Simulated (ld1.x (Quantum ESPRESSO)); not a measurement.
**Logarithmic derivatives: Fe (Z = 26), TM**

Fe, norm-conserving Troullier–Martins (Kleinman–Bylander form), made with ld1.x (Quantum ESPRESSO) 7.5 (PBE, non-relativistic). Core [Ne], reference 3s2 3p6 3d6.5 4s1.5 4p0. Waves: 3s (bound): rc 1.05 bohr; 3d (bound): rc 1.90 bohr; 3p (bound): rc 1.05 bohr. Local part: the p channel. Core correction: Bessel-smoothed model core, default radius (core density twice the valence density).

Occupied shells without a wave of their own: 4s. They enter only through the test configuration that unscreens the potential, and ld1.x also counts them in the model core charge.

The phase is arctan(r·u′/u) with u = r·R(r), unwrapped; energies in Ry, scanned from -9 to 5 Ry. A pole is an energy at which the radial function vanishes at the test radius. The pseudo phase is shifted by a multiple of π to meet the all-electron one at the reference energy, and phase errors are pseudo minus all-electron; the curves can meet again beyond the range given. Levels narrower than the energy grid can be missing from the lists of poles.

| channel | radius (bohr) | reference energy (Ry) | poles, all-electron | poles, pseudo | unbroken range about the reference energy with phases within 0.05 rad | phase error 1 Ry above the reference energy (rad) |
| --- | --- | --- | --- | --- | --- | --- |
| s | 2.06 | -6.57 | -6.51, 4.48 | -6.51, 4.12 | below -0.2 | -0.000 |
| p | 2.06 | -4.20 | -4.09 | -4.09 | the whole range | -0.000 |
| d | 2.06 | -0.42 | -0.03 | -0.02 | below 1.8 | +0.009 |

ld1.x takes every shell without a wave as core, so the model core holds the 4s electrons as well and exchange and correlation see them twice. This cancels in the reference configuration, but the file is broken for other ones, and its errors say nothing about a proper core correction.

Phases in the s channel:

| E (Ry) | all-electron | pseudo |
| --- | --- | --- |
| -9.00 | 1.391 | 1.391 |
| -8.76 | 1.387 | 1.387 |
| -8.52 | 1.383 | 1.383 |
| -8.28 | 1.379 | 1.379 |
| -8.04 | 1.373 | 1.373 |
| -7.80 | 1.367 | 1.367 |
| -7.56 | 1.359 | 1.359 |
| -7.32 | 1.347 | 1.347 |
| -7.08 | 1.327 | 1.327 |
| -6.84 | 1.271 | 1.270 |
| -6.60 | -0.989 | -0.989 |
| -6.36 | -1.695 | -1.695 |
| -6.12 | -1.740 | -1.740 |
| -5.88 | -1.759 | -1.759 |
| -5.64 | -1.772 | -1.772 |
| -5.40 | -1.782 | -1.782 |
| -5.16 | -1.791 | -1.791 |
| -4.92 | -1.800 | -1.800 |
| -4.68 | -1.809 | -1.809 |
| -4.44 | -1.818 | -1.819 |
| -4.20 | -1.828 | -1.828 |
| -3.96 | -1.839 | -1.839 |
| -3.72 | -1.850 | -1.851 |
| -3.48 | -1.863 | -1.863 |
| -3.24 | -1.876 | -1.877 |
| -3.00 | -1.892 | -1.893 |
| -2.76 | -1.910 | -1.911 |
| -2.52 | -1.930 | -1.932 |
| -2.28 | -1.954 | -1.956 |
| -2.04 | -1.982 | -1.985 |
| -1.80 | -2.015 | -2.019 |
| -1.56 | -2.055 | -2.061 |
| -1.32 | -2.106 | -2.114 |
| -1.08 | -2.170 | -2.182 |
| -0.84 | -2.255 | -2.272 |
| -0.60 | -2.368 | -2.394 |
| -0.36 | -2.524 | -2.564 |
| -0.12 | -2.740 | -2.800 |
| 0.12 | -3.024 | -3.108 |
| 0.36 | -3.353 | -3.449 |
| 0.60 | -3.665 | -3.754 |
| 0.84 | -3.915 | -3.988 |
| 1.08 | -4.098 | -4.157 |
| 1.32 | -4.231 | -4.278 |
| 1.56 | -4.329 | -4.368 |
| 1.80 | -4.402 | -4.436 |
| 2.04 | -4.460 | -4.489 |
| 2.28 | -4.506 | -4.532 |
| 2.52 | -4.543 | -4.568 |
| 2.76 | -4.575 | -4.598 |
| 3.00 | -4.602 | -4.624 |
| 3.24 | -4.625 | -4.646 |
| 3.48 | -4.646 | -4.667 |
| 3.72 | -4.664 | -4.685 |
| 3.96 | -4.681 | -4.702 |
| 4.20 | -4.696 | -4.717 |
| 4.44 | -4.710 | -4.732 |
| 4.68 | -4.723 | -4.746 |
| 4.92 | -4.736 | -4.760 |

Run time: the calculation behind this took 1.2 s on one thread (processor not recorded).
